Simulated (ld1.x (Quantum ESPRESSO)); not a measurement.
## thorium (Th) TM: all-electron and pseudo phase curves

- Element: thorium (Th)
- Generator: ld1.x (Quantum ESPRESSO) 7.5
- Type: norm-conserving Troullier–Martins (Kleinman–Bylander form)
- Functional: PBE
- Relativity: scalar-relativistic
- Frozen core: [Rn]
- Valence charge: 4
- Reference configuration: 5f0 6d2 7s1.75 7p0.25
- Partial waves: 7s (bound): rc 2.75 bohr; 7p (bound): rc 4.00 bohr; 5f (bound, empty): rc 1.40 bohr; 6d (bound): rc 3.75 bohr
- Local potential: the d channel
- Core correction: Bessel-smoothed model core, default radius (core density twice the valence density)

The phase is arctan(r·u′/u) with u = r·R(r), unwrapped; energies in Ry, scanned from -2 to 5 Ry. A pole is an energy at which the radial function vanishes at the test radius. The pseudo phase is shifted by a multiple of π to meet the all-electron one at the reference energy, and phase errors are pseudo minus all-electron; the curves can meet again beyond the range given. Levels narrower than the energy grid can be missing from the lists of poles.

| channel | radius (bohr) | reference energy (Ry) | poles, all-electron | poles, pseudo | unbroken range about the reference energy with phases within 0.05 rad | phase error 1 Ry above the reference energy (rad) |
| --- | --- | --- | --- | --- | --- | --- |
| s | 4.34 | -0.34 | 0.26, 3.61 | -0.68, 0.31, 3.73 | -0.5 to 1.0 | +0.025 |
| p | 4.34 | -0.10 | -1.72, 1.08, 4.75 | 0.04, 1.25, 4.12 | -1.6 to 0.0 | -3.102 |
| d | 4.34 | -0.25 | -0.04, 2.47 | -0.04, 2.34 | below 0.8 | -0.031 |
| f | 4.34 | -0.30 | -0.28, 1.67, 4.65 | -0.28, 1.78 | below 0.6 | +0.099 |

Note: ghost state, extra bound levels that the all-electron valence spectrum of the same l lacks: s at -9.5 eV. A true bound ghost makes a file unfit for plane-wave use.

Phases in the s channel:

```csv
E (Ry),all-electron,pseudo
-2.00,1.379,4.519
-1.52,1.334,4.471
-1.04,1.229,4.355
-0.56,0.606,0.678
-0.08,-1.384,-1.375
0.40,-1.614,-1.597
0.88,-1.740,-1.704
1.36,-1.988,-1.853
1.84,-3.703,-2.528
2.32,-4.481,-4.303
2.80,-4.619,-4.569
3.28,-4.682,-4.659
3.76,-4.725,-4.716
4.24,-4.765,-4.779
4.72,-4.815,-4.961
```

The run behind this took 4.8 s of wall time on one thread (processor not recorded).
